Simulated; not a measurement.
Consider the cleavage of the B–Si bond: `B[SiH2]BO` + `OC(F)Cl` → `BOC(F)Cl` + `OB[SiH3]`.

Computed with an electronic-structure code on PBE0-D4/def2-TZVP structures; ΔE is electronic, products minus reactants. CCSD(T)/CBS adds triple-zeta CCSD(T) − MP2 to the extrapolated MP2 energy (def2 sets, frozen cores). Functionals use def2-TZVPP. B3LYP here is the variant with VWN-RPA as its local correlation; programs differ in this. Each species was taken in one conformer, which may not be the lowest.

```
          level  ΔE (kJ/mol)
        ωB97X-V       -141.5
           BLYP       -140.3
           PBE0       -131.1
          B3LYP       -144.0
 MP2/def2-TZVPP       -149.4
CCSD/def2-TZVPP       -145.5
 MP2/def2-QZVPP       -148.3
   HF/CBS(def2)       -157.5
```

**Question.** What does CCSD(T)/CBS give? (Best estimate.)

**Answer.** The program gave: -141.6 kJ/mol. The listed levels differ from it by 0.1, 1.3, 10.5, -2.4, -7.8, -3.9, -6.7, -15.9 kJ/mol.

Largest T1 diagnostic among the species: 0.016.

In def2-TZVPP, CCSD(T) changes the Hartree–Fock value by +11.9 kJ/mol (the triples alone add +1.2 kJ/mol) and MP2 changes it by +6.7 kJ/mol. From r2SCAN to r2SCAN0 (25 % exact exchange), in def2-TZVPP and without D4, ΔE moves by −3.8 kJ/mol. At CCSD(T), def2-SVP lies −17.3 kJ/mol from the extrapolated value and def2-TZVPP −2.7 kJ/mol.

CCSD(T)/CBS has its own doubt, a few kJ/mol and more with outer-core shells, so smaller differences from it don't rank the levels.

Wall-clock times of runs on species here (6 to 10 atoms): CCSD(T)/def2-SVP single point (4 runs), 1.1 to 6 s each; wB97X-V/def2-TZVPP single point (4 runs), 4.7 to 11 s each; PBE0-D4/def2-TZVP relaxation (4 runs), 13 to 54 s each; PBE0-D4/def2-TZVP vibrational analysis (4 runs), 47 s to 2.7 min each. They ran on 2 threads of various Arm Neoverse and Intel Xeon processors. The hosts were shared, so the times are rough. The program was a development build.
